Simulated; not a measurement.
Relaxation of CSi (multiplicity 1). Method: CAM-B3LYP/def2-TZVP, unrestricted.

Input:
```yaml
crystal:
  periodic: [false, false, false]
  atoms:
    - { symbol: Si, position_ang: [0.8468, -0.0268, -0.0201] }
    - { symbol: C, position_ang: [-0.8468, 0.0268, 0.0201] }
basis:
  gaussian: { orbitals: def2-TZVP }
hamiltonian:
  xc: cam_b3lyp
magnetization:
  spin_polarized: true
  initial_magnetization: 0
relax:
  f_tol: 0.004
  max_steps: 150
  escape_saddle: false
```

Output:

```
[...]
integrals: 0.01 GiB planned
441 factors; their error is unknown
integrals: 0.04 GiB planned
126 factors; integrals over basis functions are off by at most 2.3e-5 eV
mean field: 0.19 GiB planned
mean field evaluation 1: about -8899.5906 eV, gradient 3.5e1 eV
mean field evaluation 2: about -8864.6780 eV, gradient 7.1e1 eV
mean field evaluation 4: about -8906.6497 eV, gradient 2.1e0 eV
mean field evaluation 8: about -8906.7085 eV, gradient 8.9e-2 eV
mean field evaluation 16: about -8906.8962 eV, gradient 1.2e0 eV
mean field evaluation 32: about -8907.8650 eV, gradient 2.4e-5 eV
mean field evaluation 64: about -8906.6695 eV, gradient 1.6e-1 eV
mean field evaluation 96: about -8907.7964 eV, gradient 5.1e-1 eV
mean field -8907.86500434 eV, -327.3580009416 hartree, gradient 4.9e-9 eV, S^2 1.051032; 9 other end points of the search recorded, 0 dependent functions left out
the calculation of the forces begins
reference -8907.86508908 eV, -327.3580040558 hartree; 10, 10 occupied and 58, 58 virtual orbitals, 441 factors
relax step   1: F+E_penalty+E_count = -8907.86500434 eV  Δ(F+E_penalty+E_count) = +0.000e0 eV  max|allowed force component| = 3.318e-1 eV/Å  Δτ_max = 0.0000 Å  (381 SCF iters, accepted)
these checks for a lower state are left out or cut short: starts, cluster_reference, orbital_swaps, neighbouring_geometries, increment
integrals: 0.01 GiB planned
441 factors; their error is unknown
integrals: 0.04 GiB planned
126 factors; integrals over basis functions are off by at most 2.3e-5 eV
mean field: 0.19 GiB planned
mean field -8907.86633875 eV, -327.3580499802 hartree, gradient 9.2e-6 eV, S^2 1.050859; 0 other end points of the search recorded, 0 dependent functions left out
the calculation of the forces begins
reference -8907.86642357 eV, -327.3580530975 hartree; 10, 10 occupied and 58, 58 virtual orbitals, 441 factors
relax step   2: F+E_penalty+E_count = -8907.86633875 eV  Δ(F+E_penalty+E_count) = -1.334e-3 eV  max|allowed force component| = 1.747e-1 eV/Å  Δτ_max = 0.0026 Å  (55 SCF iters, accepted)
these checks for a lower state are left out or cut short: starts, cluster_reference, orbital_swaps, neighbouring_geometries, increment
integrals: 0.01 GiB planned
441 factors; their error is unknown
integrals: 0.04 GiB planned
126 factors; integrals over basis functions are off by at most 2.3e-5 eV
mean field: 0.19 GiB planned
mean field -8907.86686222 eV, -327.3580692177 hartree, gradient 9.2e-6 eV, S^2 1.050556; 0 other end points of the search recorded, 0 dependent functions left out
the calculation of the forces begins
reference -8907.86694714 eV, -327.3580723384 hartree; 10, 10 occupied and 58, 58 virtual orbitals, 441 factors
relax step   3: F+E_penalty+E_count = -8907.86686222 eV  Δ(F+E_penalty+E_count) = -5.235e-4 eV  max|allowed force component| = 2.957e-3 eV/Å  Δτ_max = 0.0030 Å  (57 SCF iters, accepted)
integrals: 0.01 GiB planned
441 factors; their error is unknown
integrals: 0.04 GiB planned
126 factors; integrals over basis functions are off by at most 2.3e-5 eV
mean field: 0.19 GiB planned
mean field evaluation 128: about -8907.8669 eV, gradient 9.2e-6 eV
mean field evaluation 160: about -8906.6009 eV, gradient 5.4e-1 eV
mean field evaluation 192: about -8906.6559 eV, gradient 3.6e-1 eV
mean field -8907.86686222 eV, -327.3580692177 hartree, gradient 9.2e-6 eV, S^2 1.050556; 8 other end points of the search recorded, 0 dependent functions left out
the calculation of the forces begins
reference -8907.86694714 eV, -327.3580723384 hartree; 10, 10 occupied and 58, 58 virtual orbitals, 441 factors
Total energy: -8907.86694714 eV, -327.3580723384 hartree
Atom 0 at     0.852390    -0.026977    -0.020233 Å, force     0.002957    -0.000094    -0.000070 eV/Å
Atom 1 at    -0.852390     0.026977     0.020233 Å, force    -0.002957     0.000094     0.000070 eV/Å
Dipole moment:     0.438317    -0.013872    -0.010404 e Å
```

Vibrations at the relaxed geometry, end of the output:

```
these checks for a lower state are left out or cut short: stability, starts, cluster_reference, orbital_swaps, neighbouring_geometries, increment
integrals: 0.01 GiB planned
441 factors; their error is unknown
integrals: 0.04 GiB planned
126 factors; integrals over basis functions are off by at most 2.3e-5 eV
mean field: 0.19 GiB planned
mean field evaluation 192: about -8907.8668 eV, gradient 1.4e-6 eV
mean field -8907.86678158 eV, -327.3580662540 hartree, gradient 1.4e-6 eV, S^2 1.050394; 0 other end points of the search recorded, 0 dependent functions left out
the calculation of the forces begins
reference -8907.86686536 eV, -327.3580693328 hartree; 10, 10 occupied and 58, 58 virtual orbitals, 441 factors
Total energy: -8907.86694706 eV, -327.3580723352 hartree
Atom 0 at     0.852390    -0.026977    -0.020233 Å, force     0.002968    -0.000094    -0.000070 eV/Å
Atom 1 at    -0.852390     0.026977     0.020233 Å, force    -0.002968     0.000094     0.000070 eV/Å
Dipole moment:     0.438317    -0.013872    -0.010404 e Å
Vibrations: 962.21 cm⁻¹, zero-point energy 0.059649 eV
```

Outcome: the intended bonds are there; minimum. With <S²> = 1.05, this M_S = 0 solution mixes singlet and triplet and is not a pure singlet. At this level the state lies 0.297 eV above the end found at multiplicity 3. Bonds are judged by distance (1.2 times the sum of covalent radii, 1.32 for bridging hydrogen, 1.5 where pieces are held stiffly; atoms across a flat four-ring of two O, N, S or halogen bridges, and doubly bridged s-block atoms, are not joined).
